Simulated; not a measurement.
Species: Ar3+. Configuration: [Ne] 3s2 3p3. Calculated with a radial shooting solver on a logarithmic mesh with Libxc functionals: non-relativistic Kohn-Sham, PBEsol, spin-polarised, spherical densities, point nucleus; open shells are filled with parallel spins first.

Radial electron density D(r) = 4 pi r^2 rho(r):

| r (bohr) | D(r) (e/bohr) | spin D(r) |
|---|---|---|
| 0.006377 | 1.560 | -0.000108 |
| 0.00719 | 1.927 | -0.000127 |
| 0.008106 | 2.370 | -0.000145 |
| 0.00914 | 2.903 | -0.000160 |
| 0.01022 | 3.493 | -0.000167 |
| 0.01153 | 4.237 | -0.000160 |
| 0.013 | 5.109 | -0.000125 |
| 0.01465 | 6.120 | -0.0000414 |
| 0.01639 | 7.194 | 0.000108 |
| 0.01848 | 8.486 | 0.000389 |
| 0.02083 | 9.915 | 0.000866 |
| 0.02349 | 11.46 | 0.00165 |
| 0.02628 | 12.98 | 0.00278 |
| 0.02963 | 14.65 | 0.00466 |
| 0.0334 | 16.29 | 0.00751 |
| 0.03766 | 17.81 | 0.0118 |
| 0.04246 | 19.13 | 0.0181 |
| 0.0475 | 20.08 | 0.0265 |
| 0.05355 | 20.70 | 0.0393 |
| 0.06038 | 20.85 | 0.0570 |
| 0.06808 | 20.50 | 0.0813 |
| 0.07614 | 19.74 | 0.111 |
| 0.08585 | 18.58 | 0.153 |
| 0.0968 | 17.21 | 0.205 |
| 0.1091 | 15.89 | 0.269 |
| 0.1221 | 14.94 | 0.338 |
| 0.1376 | 14.44 | 0.418 |
| 0.1552 | 14.63 | 0.501 |
| 0.175 | 15.53 | 0.575 |
| 0.1957 | 16.88 | 0.627 |
| 0.2207 | 18.56 | 0.650 |
| 0.2488 | 20.06 | 0.627 |
| 0.2805 | 20.90 | 0.551 |
| 0.3138 | 20.78 | 0.435 |
| 0.3538 | 19.52 | 0.277 |
| 0.3989 | 17.17 | 0.118 |
| 0.4497 | 14.10 | 0.00658 |
| 0.5071 | 10.81 | -0.00419 |
| 0.5672 | 8.043 | 0.117 |
| 0.6395 | 5.816 | 0.409 |
| 0.721 | 4.538 | 0.856 |
| 0.8129 | 4.121 | 1.40 |
| 0.9093 | 4.234 | 1.91 |
| 1.025 | 4.507 | 2.35 |
| 1.156 | 4.594 | 2.56 |
| 1.303 | 4.302 | 2.50 |
| 1.458 | 3.687 | 2.22 |
| 1.644 | 2.802 | 1.74 |
| 1.853 | 1.888 | 1.21 |
| 2.089 | 1.119 | 0.743 |
| 2.337 | 0.6077 | 0.416 |
| 2.635 | 0.2751 | 0.195 |
| 2.971 | 0.1067 | 0.0788 |
| 3.35 | 0.03480 | 0.0268 |
| 3.747 | 0.01026 | 0.00820 |
| 4.224 | 0.002247 | 0.00186 |
| 4.763 | 0.0003864 | 0.000332 |

D(r) has 3 maxima, at r = 0.0589, 0.292, 1.13 bohr, and minima at 0.142, 0.826 bohr, inside which lie 2.18, 10.40 electrons.

Time and hardware: the calculation behind this needed 0.18 s on one thread (processor not recorded).
